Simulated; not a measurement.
`C[Se][Al]([F])[F]` + `C=CC` → `C=C[CH2][Al]([F])[F]` + `C[SeH]` at 400 K and 1 bar (formal exchange of groups at the Al–Se bond).

Calculated with an electronic-structure code (gas phase, PBE0-D4/def2-TZVP geometries, no zero-point term in ΔE). CBS: MP2 limit from def2 TZ/QZ plus the TZ coupled-cluster correction, frozen cores. For Se outer-core shells are correlated without core-valence functions, which leaves a few kJ/mol of doubt a bond. Scalar relativity is left out up to krypton. Each species was taken in one conformer, which may not be the lowest.

```json
{"species": "`C[Se][Al]([F])[F]`", "CCSD(T)/CBS energy (Eh)": "-2882.36734", "H − E (kJ/mol)": "147.9", "S (J/(mol·K))": "408.2"}
{"species": "`C=CC`", "CCSD(T)/CBS energy (Eh)": "-117.74610", "H − E (kJ/mol)": "229.7", "S (J/(mol·K))": "285.2"}
{"species": "`C=C[CH2][Al]([F])[F]`", "CCSD(T)/CBS energy (Eh)": "-558.91415", "H − E (kJ/mol)": "232.2", "S (J/(mol·K))": "397.2"}
{"species": "`C[SeH]`", "CCSD(T)/CBS energy (Eh)": "-2441.15625", "H − E (kJ/mol)": "135.4", "S (J/(mol·K))": "284.5"}
```

H − E and S are ideal-gas, rigid-rotor, harmonic terms from PBE0-D4/def2-TZVP, for one conformer and one mirror image of each species. 1 Eh = 2625.50 kJ/mol, R = 8.31446 J/(mol·K).

Problem. By hand: ΔE, ΔH, ΔS and ΔG.

Solution. ΔE = (-558.91415) + (-2441.15625) − (-2882.36734) − (-117.74610) = 0.04304 Eh = 113.0 kJ/mol. Δ(H − E) = 232.2 + 135.4 − 147.9 − 229.7 = -10.0, so ΔH = 103.0 kJ/mol. ΔS = 397.2 + 284.5 − 408.2 − 285.2 = -11.7 J/(mol·K). ΔG = 103.0 − 400 × (-11.7)/1000 = 107.7 kJ/mol.

Problem. By hand: the equilibrium constant, and the temperature at which ΔG would vanish if ΔH and ΔS stayed fixed.

Solution. log₁₀ K = −ΔG/(RT ln 10) = -14.1. ΔH and −TΔS have one sign here, so there is no such temperature.

The number of gas molecules stays the same, so ΔS is small and ΔH decides. A doubt of 5 kJ/mol in ΔE shifts log₁₀ K by 0.7 here. Other conformers and mirror images would add mixing entropy, several J/(mol·K) or more a flexible species. Modes under 60 cm⁻¹, often nearly free rotors, make the harmonic entropy too high. These are equilibria of isolated gas molecules and say nothing of rates. Largest T1 diagnostic: 0.012 (customary marks: 0.02 for closed shells, 0.045 for open ones).

ΔS is within the doubt of such terms, so its sign, and with it that verdict, could turn.

Wall times of runs on species here (6 to 11 atoms): PBE0-D4/def2-TZVP relaxation (4 runs), 9.5 to 45 s each; PBE0-D4/def2-TZVP vibrational analysis (4 runs), 38 s to 2.7 min each. They ran on 2 to 4 threads of Arm Neoverse V1 or Arm Neoverse V2 (where recorded). Some hosts were shared, so the times are rough. The program was a development build.
